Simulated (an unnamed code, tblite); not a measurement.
Cost and result up the ladder for RuCp(CO)2 (C₇H₅O₂Ru) (15 atoms). Charge 0, multiplicity 2. Geometry: PBE-D4/def2-SVP.

| atom | x (Å) | y (Å) | z (Å) |
| --- | --- | --- | --- |
| Ru1 | 0.208 | 0.520 | -0.695 |
| C2 | -1.466 | 0.077 | 0.782 |
| C3 | -0.489 | 0.857 | 1.483 |
| C4 | 0.746 | 0.129 | 1.481 |
| C5 | 0.521 | -1.132 | 0.811 |
| C6 | -0.843 | -1.164 | 0.380 |
| H7 | -2.514 | 0.353 | 0.617 |
| H8 | -0.649 | 1.853 | 1.912 |
| H9 | 1.685 | 0.452 | 1.946 |
| H10 | 1.261 | -1.930 | 0.672 |
| H11 | -1.333 | -1.991 | -0.148 |
| C12 | -0.678 | 0.500 | -2.338 |
| O13 | -1.258 | 0.418 | -3.347 |
| C14 | 1.876 | 0.554 | -1.532 |
| O15 | 2.933 | 0.505 | -2.024 |

The unnamed code on 4 threads of Arm Neoverse V2 on a shared host; xTB runs through tblite. Times are rough, summed over both states, and most runs start from the orbitals of an earlier one. ωB97M-V/def2-TZVP serves as the yardstick here, not as an exact answer. The other state is a quartet at its own geometry.

In the def2 sets Ru takes a core potential; there is no spin–orbit coupling. The xTB rows come from tblite. HSE06 is defined as in plane-wave codes, on full-range PBE exchange. Correlated methods freeze 9 core orbitals; core or outer-core shells of Ru are correlated, in sets that lack core-valence functions.

Run but left out: HF/STO-3G (doublet: ⟨S²⟩ 1.09, where a pure state has 0.75).

Second-order perturbation terms are unreliable where d shells bring near-degenerate states, and here MP2/def2-TZVP lies more than 0.4 eV from the median of the functionals without such a term.

Correlated methods converge slowly with the basis.

xTB has no spin-polarisation term.

| level | functions | wall time | quartet − doublet (eV) | difference from ωB97M-V/def2-TZVP (eV) |
| --- | --- | --- | --- | --- |
| GFN1-xTB | 55 | – | 2.18 | -0.34 |
| GFN2-xTB | 50 | – | 2.45 | -0.08 |
| PBE-D4/def2-TZVP | 349 | 25 s | 2.40 | -0.12 |
| r2SCAN-D4/def2-TZVP (with forces) | 349 | 60 s | 2.36 | -0.16 |
| HSE06-D4/def2-TZVP | 349 | 60 s | 2.42 | -0.10 |
| MP2/def2-TZVP | 349 | 66 s | 3.45 | 0.93 |
| PBE0-D4/def2-TZVP | 349 | 73 s | 2.43 | -0.10 |
| ωB97M-V/def2-TZVP | 349 | 5 min | 2.52 | 0.00 |
